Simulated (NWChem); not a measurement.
```tsv
	SMILES	formula	geometry optimised at
A	[O+]#[C-]->[Au][Cl]	CAuClO	PBE0/def2-SVP
B	[SiH3][Ge][I]	GeSiH3I, singlet	PBE0/def2-SVP
C	B	BH3	PBE-D3(BJ)/def2-SVP
D	S[Si]I	SiHSI, singlet	PBE0/def2-SVP
```

Q: Rank by vertical ionisation energy (ΔSCF), lowest first, as NWChem gives it at B3LYP/def2-SVPD; def2 core potentials past Kr. Flexible species stand in one conformer each, which need not be the lowest.

A: B (8.33 eV), D (8.99 eV), A (10.59 eV), C (13.08 eV)
